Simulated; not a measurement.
One elementary step

Start structure (SiNH4Cl3, singlet), relaxed at PBE0-D4/def2-TZVP:

```
9
angstrom
Si -0.7622 0.5350 0.1448
H -1.1698 -0.5559 1.0470
Cl -0.9477 0.2768 -1.9035
Cl -2.4489 1.7503 0.4464
Cl 0.6855 1.8794 0.7722
H 0.6481 -1.7067 -0.4586
N 0.9523 -0.8087 -0.0969
H 1.4159 -0.9524 0.7943
H 1.6270 -0.4177 -0.7457
```

The step: SiHCl₃ ([Cl][SiH]([Cl])[Cl]) + NH₃ → SiNH₂Cl₃ ([NH2][Si]([Cl])([Cl])[Cl]) + H₂; bonds formed: H2–H6; dative contacts that become bonds: Si1–N7; bonds broken: Si1–H2, H6–N7. Computed with an electronic-structure code (basis: def2-TZVPP and def2-QZVPP); correlated methods freeze the cores. Extrapolation: Hartree–Fock as exp(−7.88 √X), correlation as X^−2.97. Energies below are by CCSD(T) at an estimated basis limit (MP2 extrapolated from triple and quadruple zeta, plus CCSD(T) − MP2 in triple zeta).

(1) What are the electronic barrier and the energy of the step, from the start structure to the end structure? (Judge from chemistry; the value comes from the calculation.)

No T1 diagnostic of these runs exceeds 0.010.

## Answers

(1) By the calculation: Barrier 44.24 kcal/mol; step energy -8.02 kcal/mol (downhill); reverse barrier, their difference, 52.26 kcal/mol. Barrier and step energy count from the start structure, the reverse barrier from the end structure.

The saddle point: One imaginary mode of 1471i cm⁻¹.
```json
{"pair": "Si1–N7", "start (Å)": "2.19", "saddle (Å)": "1.84", "end (Å)": "1.69"}
{"pair": "H2–H6", "start (Å)": "2.63", "saddle (Å)": "1.06", "end (Å)": "0.75"}
{"pair": "Si1–H2", "start (Å)": "1.47", "saddle (Å)": "1.75", "end (Å)": "4.18"}
{"pair": "H6–N7", "start (Å)": "1.01", "saddle (Å)": "1.28", "end (Å)": "2.85"}
```

Zero-point energy (harmonic, PBE0-D4): ZPE is 33.41 kcal/mol at the start and 29.37 kcal/mol at the saddle, so the barrier goes from 44.24 to 40.20 kcal/mol.

Labels in which every atom is bracketed show which atoms are joined, not bond orders.

For scale, one of the runs: CCSD(T)/def2-TZVPP, 255 basis functions, launched by `dft run in.yaml --threads 8 --pin off --events-out ev --progress --plain --max-ram 19148MiB`. Hardware: 8 CPU threads of an Intel Xeon, shared host. Wall time 120 s; peak host memory 5.2 GiB.
